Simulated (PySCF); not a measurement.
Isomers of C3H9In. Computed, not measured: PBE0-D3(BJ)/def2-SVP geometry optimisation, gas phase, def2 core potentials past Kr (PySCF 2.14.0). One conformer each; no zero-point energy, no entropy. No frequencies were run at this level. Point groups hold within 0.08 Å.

Problem. Order them by energy at this level, lowest first, and give relative energies in kJ/mol.
A. InMe3, `[CH3][In]([CH3])[CH3]`
B. InH2(nPr) (`[H][In]([H])[CH2]CC`)
C. `C[CH]([InH2])C` (InH2(iPr))

Solution. A (0.0), B (37.0), C (43.2).

Neighbours about 10 kJ/mol apart or less ([H][In]([H])[CH2]CC and [H][In]([H])[CH](C)C) can change places with a better method, another conformer or zero-point energy.

```json
{"SMILES": "[CH3][In]([CH3])[CH3]", "E (Eh)": "-309.60875", "E rel (kJ/mol)": "0.0", "dipole (D)": "0.01", "point group": "near C3h", "A, B, C (MHz)": "4148, 4130, 2153"}
{"SMILES": "[H][In]([H])[CH2]CC", "E (Eh)": "-309.59466", "E rel (kJ/mol)": "37.0", "dipole (D)": "0.79", "point group": "near Cs", "A, B, C (MHz)": "20095, 1264, 1244"}
{"SMILES": "[H][In]([H])[CH](C)C", "E (Eh)": "-309.59229", "E rel (kJ/mol)": "43.2", "dipole (D)": "0.83", "point group": "near Cs", "A, B, C (MHz)": "7525, 2082, 1773"}
```

Problem. How do the relative energies change in single points at PBE0/pcSseg-1 (def2-TZVP on In) (no added dispersion term) on the same geometries?

Solution. 
```csv
SMILES,PBE0-D3(BJ)/def2-SVP (kJ/mol),PBE0/pcSseg-1 (def2-TZVP on In) (kJ/mol),shift
[CH3][In]([CH3])[CH3],0.0,0.0,0.0
[H][In]([H])[CH2]CC,37.0,53.7,+16.7
[H][In]([H])[CH](C)C,43.2,61.6,+18.4
```

Each column counts from its own lowest isomer. The order is unchanged; the largest shift is 18.4 kJ/mol.

Wall-clock times with 13 atoms in the input: PBE0/pcSseg-1 In:def2-TZVP NMR shielding (3 runs), 8.1 to 18 s each; PBE0-D3(BJ)/def2-SVP geometry optimisation (3 runs), 18 to 30 s each. They ran on one thread (processor not recorded). Each time covers all that its run computed.
